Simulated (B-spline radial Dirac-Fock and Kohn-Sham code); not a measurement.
## Form factor and incoherent scattering function of Lu⁷⁰⁺

System: Lu⁷⁰⁺, 1s1.

Input of the calculation (task.json; shells as n, l, electrons):

```json
{"items": [{
  "Z": 71,
  "q": 70,
  "cfg": [[1, 0, 1]],
  "A": 175,
  "rrms": 5.37,
  "do": ["scatter"],
  "s": [0.0, 0.04, 0.05, 0.06, 0.08, 0.09, 0.12, 0.15, 0.19, 0.23, 0.29, 0.36, 0.45, 0.57, 0.71, 0.88, 1.11, 1.38, 1.73, 2.16, 2.7, 3.38, 4.22],
  "pz": [0, 0.1, 0.14, 0.21, 0.3, 0.43, 0.62, 0.9, 1.3, 1.9, 2.7, 3.9, 5.6, 8.1, 12.0, 17.0, 24.0, 35.0, 50.0, 73.0, 100.0],
  "hv_scatter": [1000, 2000, 5000, 17479.3, 20000, 30000, 100000, 500000]
}]}
```

Launch: `python xray_run.py task.json out`

Model: Dirac-Fock densities. Program: a radial atomic solver. f₀ is the Fourier transform of the spherical electron density, S the Waller-Hartree incoherent function, and s = sin θ/λ. The electron scattering factor follows from the Mott-Bethe formula f_e = 0.023934 Å⁻¹·(Z − f₀)/s².

```tsv
s (Å⁻¹)	f₀	S	f_e (Å)
0	1.000	0.000	–
0.04	1.000	0.000	1047.113
0.05	1.000	0.000	670.152
0.06	1.000	0.000	465.383
0.08	1.000	0.000	261.778
0.09	1.000	0.000	206.837
0.12	1.000	0.000	116.346
0.15	1.000	0.000	74.461
0.19	1.000	0.000	46.410
0.23	1.000	0.000	31.671
0.29	1.000	0.001	19.921
0.36	1.000	0.001	12.927
0.45	0.999	0.001	8.274
0.57	0.999	0.002	5.157
0.71	0.998	0.004	3.324
0.88	0.997	0.006	2.164
1.11	0.995	0.009	1.360
1.38	0.993	0.014	0.880
1.73	0.989	0.022	0.560
2.16	0.983	0.034	0.359
2.7	0.974	0.052	0.230
3.38	0.959	0.080	0.147
4.22	0.938	0.121	0.094
```

f₀ starts at the number of electrons, 1. The sum of ⟨r²⟩ over the electrons is 0.0004991 bohr². For an ion f_e diverges as s goes to zero, because of the net charge.
